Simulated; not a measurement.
Born–Oppenheimer molecular dynamics of CH₈Ge (10 atoms, charge 0, multiplicity 1). It starts at the highest image of a converged band. Of that band: Neighbouring images differ by up to 2.7 eV, so the band resolves the path poorly. A vibrational analysis at the climbing image gives one clearly imaginary mode, 1961i cm⁻¹: a first-order saddle point.

Method: RKS B3LYP-D4/def2-SVP.

* ensemble: NVE (velocity Verlet)
* time step: 0.5 fs
* steps asked: 200
* starting velocities drawn for: 100 K
* seed: 4404

Frames 1 fs apart, positions in Å.

Velocities at 80.0 fs (Å/ps):

```
Ge -0.10 -0.79 -11.72
C -3.78 8.94 53.75
H 26.30 -19.73 51.56
H 20.88 -17.57 6.83
H 13.03 1.43 65.41
H 46.89 -4.93 22.73
H -0.32 4.00 -6.50
H -9.64 -44.47 30.52
H -20.47 36.76 -43.46
H -24.42 -4.75 77.17
```

```xyz
10
Properties=species:S:1:pos:R:3 time_fs=80.0 energy_less_start_eV=-3.582 T=3561
Ge 0.111 -0.330 -0.702
C -0.047 0.209 5.480
H -0.262 -0.416 4.645
H -0.809 0.958 5.427
H 0.903 0.714 5.494
H 0.922 0.709 -1.524
H -0.231 0.469 0.573
H -1.305 -0.656 -1.270
H 0.842 -1.548 -0.263
H -0.092 -0.447 6.372
10
Properties=species:S:1:pos:R:3 time_fs=81.0 energy_less_start_eV=-3.465 T=3450
Ge 0.110 -0.331 -0.713
C -0.051 0.218 5.534
H -0.234 -0.439 4.691
H -0.793 0.945 5.436
H 0.919 0.716 5.557
H 0.968 0.701 -1.503
H -0.231 0.473 0.567
H -1.312 -0.700 -1.240
H 0.825 -1.516 -0.306
H -0.118 -0.449 6.448
10
Properties=species:S:1:pos:R:3 time_fs=82.0 energy_less_start_eV=-3.365 T=3355
Ge 0.110 -0.332 -0.725
C -0.054 0.225 5.589
H -0.199 -0.465 4.731
H -0.793 0.947 5.451
H 0.939 0.716 5.617
H 1.012 0.690 -1.483
H -0.231 0.476 0.562
H -1.315 -0.744 -1.214
H 0.818 -1.500 -0.346
H -0.146 -0.442 6.519
10
Properties=species:S:1:pos:R:3 time_fs=83.0 energy_less_start_eV=-3.355 T=3344
Ge 0.109 -0.332 -0.737
C -0.055 0.230 5.645
H -0.159 -0.490 4.773
H -0.809 0.963 5.469
H 0.957 0.714 5.674
H 1.052 0.674 -1.467
H -0.229 0.478 0.558
H -1.313 -0.786 -1.192
H 0.825 -1.504 -0.380
H -0.177 -0.424 6.581
10
Properties=species:S:1:pos:R:3 time_fs=84.0 energy_less_start_eV=-3.394 T=3381
Ge 0.109 -0.331 -0.748
C -0.056 0.233 5.701
H -0.114 -0.508 4.820
H -0.834 0.987 5.491
H 0.969 0.708 5.729
H 1.088 0.654 -1.454
H -0.227 0.477 0.552
H -1.307 -0.824 -1.175
H 0.845 -1.529 -0.409
H -0.209 -0.395 6.634
10
Properties=species:S:1:pos:R:3 time_fs=85.0 energy_less_start_eV=-3.411 T=3397
Ge 0.108 -0.331 -0.760
C -0.057 0.235 5.756
H -0.066 -0.517 4.877
H -0.858 1.011 5.517
H 0.972 0.698 5.784
H 1.118 0.631 -1.446
H -0.223 0.474 0.546
H -1.297 -0.859 -1.163
H 0.875 -1.569 -0.433
H -0.242 -0.357 6.679
10
Properties=species:S:1:pos:R:3 time_fs=86.0 energy_less_start_eV=-3.379 T=3367
Ge 0.107 -0.330 -0.771
C -0.057 0.236 5.810
H -0.018 -0.517 4.945
H -0.874 1.027 5.550
H 0.967 0.686 5.839
H 1.142 0.607 -1.444
H -0.218 0.468 0.539
H -1.284 -0.890 -1.158
H 0.911 -1.616 -0.454
H -0.275 -0.314 6.723
10
Properties=species:S:1:pos:R:3 time_fs=87.0 energy_less_start_eV=-3.316 T=3307
Ge 0.106 -0.330 -0.782
C -0.057 0.238 5.862
H 0.029 -0.509 5.022
H -0.877 1.032 5.588
H 0.955 0.674 5.897
H 1.160 0.581 -1.447
H -0.212 0.459 0.530
H -1.269 -0.916 -1.161
H 0.947 -1.663 -0.474
H -0.310 -0.271 6.769
10
Properties=species:S:1:pos:R:3 time_fs=88.0 energy_less_start_eV=-3.253 T=3245
Ge 0.105 -0.329 -0.793
C -0.058 0.241 5.912
H 0.071 -0.497 5.105
H -0.865 1.024 5.631
H 0.941 0.665 5.957
H 1.173 0.555 -1.458
H -0.204 0.447 0.520
H -1.254 -0.938 -1.170
H 0.979 -1.702 -0.494
H -0.347 -0.231 6.824
10
Properties=species:S:1:pos:R:3 time_fs=89.0 energy_less_start_eV=-3.199 T=3193
Ge 0.104 -0.329 -0.804
C -0.060 0.244 5.961
H 0.107 -0.487 5.188
H -0.841 1.006 5.676
H 0.929 0.662 6.023
H 1.181 0.530 -1.475
H -0.195 0.433 0.511
H -1.238 -0.956 -1.188
H 1.004 -1.731 -0.514
H -0.386 -0.197 6.889
10
Properties=species:S:1:pos:R:3 time_fs=90.0 energy_less_start_eV=-3.151 T=3147
Ge 0.104 -0.329 -0.815
C -0.062 0.249 6.010
H 0.138 -0.484 5.265
H -0.808 0.984 5.721
H 0.923 0.668 6.094
H 1.184 0.506 -1.500
H -0.186 0.418 0.502
H -1.222 -0.970 -1.213
H 1.021 -1.746 -0.534
H -0.423 -0.167 6.959
10
Properties=species:S:1:pos:R:3 time_fs=91.0 energy_less_start_eV=-3.120 T=3117
Ge 0.104 -0.329 -0.825
C -0.065 0.253 6.059
H 0.163 -0.493 5.334
H -0.777 0.965 5.761
H 0.923 0.682 6.171
H 1.183 0.485 -1.532
H -0.176 0.403 0.494
H -1.209 -0.980 -1.246
H 1.029 -1.746 -0.554
H -0.458 -0.140 7.029
```

Of the whole run (100 fs, mean temperature of the second half 3356 K): The conserved energy stayed within 0.36 meV per atom of its start (net change -0.11 meV per atom), so the integration is sound. The kinetic energy rose, since the run started high on the potential surface and went downhill. It ends in pieces (CH4 + GeH4), so much of that is their flight and rotation, not heat. A run of 0.1 ps of so small a system gives no equilibrium averages. The orbitals stay closed-shell, which can raise the energy where a bond breaks towards radicals; this wasn't checked here.

Time of the run: 4.8 min on 2 threads of Arm Neoverse V1, on a shared host, peak memory 0.2 GiB.
